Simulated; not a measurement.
Reaction (ligand exchange at the Si–C bond): `CC(C)[Si]C(C)C` + NH₃ → `CC(C)[Si]N` + `CCC`

Program: an electronic-structure code. Geometries: PBE0-D4/def2-TZVP. ΔE: electronic, gas phase. CBS: MP2 limit from def2 TZ/QZ plus the TZ coupled-cluster correction, frozen cores. This one scheme is used for every species. Functionals use def2-TZVPP. B3LYP here is the variant with VWN-RPA as its local correlation; programs differ in this. HSE06 is defined as in plane-wave codes. Each species was taken in one conformer, which may not be the lowest.

```csv
level,ΔE (kcal/mol),difference from CCSD(T)/CBS
PBE-D4,-32.1,-0.1
revPBE-D4,-30.9,1.1
BLYP-D4,-33.2,-1.2
r2SCAN-D4,-34.0,-2.0
B97M-V,-33.7,-1.7
PBE0-D4,-32.3,-0.3
B3LYP-D4,-33.6,-1.6
r2SCANh-D4,-33.9,-1.9
r2SCAN0-D4,-33.7,-1.7
HSE06-D4,-32.3,-0.3
CAM-B3LYP-D4,-34.7,-2.7
ωB97M-V,-33.1,-1.1
B2PLYP,-35.2,-3.2
PBE-QIDH,-33.2,-1.2
PBE,-34.1,-2.1
revPBE,-34.6,-2.6
r2SCAN,-34.7,-2.7
PBE0,-34.1,-2.1
B3LYP,-36.6,-4.6
r2SCANh,-34.6,-2.6
r2SCAN0,-34.5,-2.5
HSE06,-34.1,-2.1
BHLYP,-36.7,-4.7
CAM-B3LYP,-36.6,-4.6
LC-ωPBE,-34.4,-2.4
RPA@PBE/def2-TZVPP,-31.8,0.2
HF/def2-SVP,-37.4,-5.4
CCSD/def2-SVP,-34.3,-2.3
CCSD(T)/def2-SVP,-33.9,-1.9
HF/def2-TZVPP,-37.6,-5.6
MP2/def2-TZVPP,-32.2,-0.2
SCS-MP2/def2-TZVPP,-33.3,-1.3
CCSD/def2-TZVPP,-32.9,-0.9
CCSD(T)/def2-TZVPP,-32.1,-0.1
HF/def2-QZVPP,-37.6,-5.6
MP2/def2-QZVPP,-32.2,-0.2
SCS-MP2/def2-QZVPP,-33.3,-1.3
HF/CBS(def2),-37.6,-5.6
MP2/CBS(def2),-32.1,-0.1
CCSD/CBS(def2),-32.8,-0.8
CCSD(T)/CBS,-32.0,0
```

Largest T1 diagnostic among the species: 0.012.

The D4 term adds +3.0 kcal/mol with B3LYP and +1.8 kcal/mol with PBE0; it sums over pairs of atoms, weighted by their polarisabilities, and B3LYP, whose exchange is more repulsive, gets the larger term. At CCSD(T), def2-SVP lies −1.9 kcal/mol from the extrapolated value and def2-TZVPP −0.1 kcal/mol.

CCSD(T)/CBS has its own doubt, a few kJ/mol and more with outer-core shells, so smaller differences from it don't rank the levels.

Wall times of runs on species here (4 to 21 atoms): LC-wPBE/def2-TZVPP single point (2 runs), 0.75 to 3.6 s each on 2 threads, plus one NVIDIA H100 GPU for one of the runs; CAM-B3LYP-D4/def2-TZVPP single point (4 runs), 0.56 to 4 s each on 2 to 4 threads, plus one NVIDIA H100 GPU for one of the runs; B97M-V/def2-TZVPP single point (4 runs), 1.2 to 11 s each on 2 to 4 threads, plus one NVIDIA H100 GPU for one of the runs; PBE0-D4/def2-TZVP vibrational analysis (3 runs), 7.5 s to 3.3 min each on 2 to 4 threads. They ran on AMD EPYC 7R13 or Arm Neoverse V2 (where recorded). Some hosts and some GPUs were shared, and the program was a development build.
